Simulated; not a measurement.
Species: Os+. Configuration: [Xe] 4f14 5d6 6s1.

All-electron calculation, Dirac Kohn-Sham, LDA (Slater exchange, Perdew-Wang correlation), spin-unpolarised, spherical densities, point nucleus; open shells are shared between the two j in proportion to 2j + 1. Program: a radial shooting solver on a logarithmic mesh with Libxc functionals.

Energy parts (eV):
| part | energy |
|---|---|
| total | -469982.31 |
| kinetic | 533523.47 |
| electron-nucleus | -1177425.23 |
| Hartree | 182917.35 |
| exchange-correlation | -8997.91 |

Orbitals (lengths in bohr, moments of r in powers of bohr; <r^-3> diverges for s and p1/2):
| orbital | occ. | eigenvalue (eV) | <r^4> | <r^-3> |
|---|---|---|---|---|
| 1s1/2 | 2 | -73717.37 | 5.131e-07 | - |
| 2s1/2 | 2 | -12837.20 | 0.00007595 | - |
| 2p1/2 | 2 | -12293.45 | 0.00004549 | - |
| 2p3/2 | 4 | -10763.68 | 0.00006785 | 17900 |
| 3s1/2 | 2 | -2992.927 | 0.002791 | - |
| 3p1/2 | 2 | -2749.450 | 0.002450 | - |
| 3p3/2 | 4 | -2415.932 | 0.003293 | 4092 |
| 3d3/2 | 4 | -2007.171 | 0.002213 | 711.1 |
| 3d5/2 | 6 | -1934.877 | 0.002420 | 598.9 |
| 4s1/2 | 2 | -637.2920 | 0.06454 | - |
| 4p1/2 | 2 | -535.1968 | 0.06983 | - |
| 4p3/2 | 4 | -456.6101 | 0.09381 | 964.7 |
| 4d3/2 | 4 | -288.8920 | 0.1170 | 148.3 |
| 4d5/2 | 6 | -274.3367 | 0.1283 | 122.1 |
| 4f5/2 | 6 | -61.8131 | 0.3131 | 23.63 |
| 4f7/2 | 8 | -59.0037 | 0.3343 | 22.49 |
| 5s1/2 | 2 | -99.7262 | 1.897 | - |
| 5p1/2 | 2 | -68.1321 | 2.848 | - |
| 5p3/2 | 4 | -55.7681 | 4.102 | 148.8 |
| 5d3/2 | 2.4 | -15.0696 | 23.01 | 11.63 |
| 5d5/2 | 3.6 | -13.9703 | 27.12 | 9.190 |
| 6s1/2 | 1 | -13.4662 | 113.2 | - |

The highest occupied level is 6s1/2 at -13.466 eV. The density falls to 0.001 e/bohr^3 at r = 4.16 bohr. Summed over all electrons, <r^2> = 52.95 bohr^2, which gives a Langevin (diamagnetic) susceptibility term of -41.9 x 10^-6 cm^3/mol.

Time and hardware: the run behind this took 0.18 s of wall time on one thread (processor not recorded).
